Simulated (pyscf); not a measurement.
PySCF, gas phase, ωB97X-D3(BJ)/def2-SVP geometries.

**Question.** What is the homolytic dissociation enthalpy (298 K, ωB97M-D3(BJ)/def2-TZVP) of the O–Si bond of O=Re(=O)–O–Si(SiH₃)(SiH₃)–SiH₃ [singlet], to [O=Re(=O)=O]• + H₃Si–Si•(SiH₃)–SiH₃?

**Answer.** O–Si to [O=Re(=O)=O]• + H₃Si–Si•(SiH₃)–SiH₃: 74.3 kcal/mol. The 7 functionals that were run give +57.8 (PBE) to +76.0 kcal/mol (ωB97X-D3(BJ)/def2-TZVP). The silyl radical is drawn with the spin at the cut bond, while ReO₃ is drawn with three Re=O bonds and no spin on the cut oxygen; how far the spin spreads was not checked. The starting molecule is taken as a closed-shell singlet, which need not be its ground state. Other isomers of O=Re(=O)–O–Si(SiH₃)(SiH₃)–SiH₃ [singlet], [O=Re(=O)=O]•, H₃Si–Si•(SiH₃)–SiH₃ were not searched in full and may lie lower. Open-shell species with a d-block atom are single-reference here; other states, and whether the spin sits on metal or ligand, were not checked. Elements past Kr carry the def2 core potentials, without spin-orbit coupling.
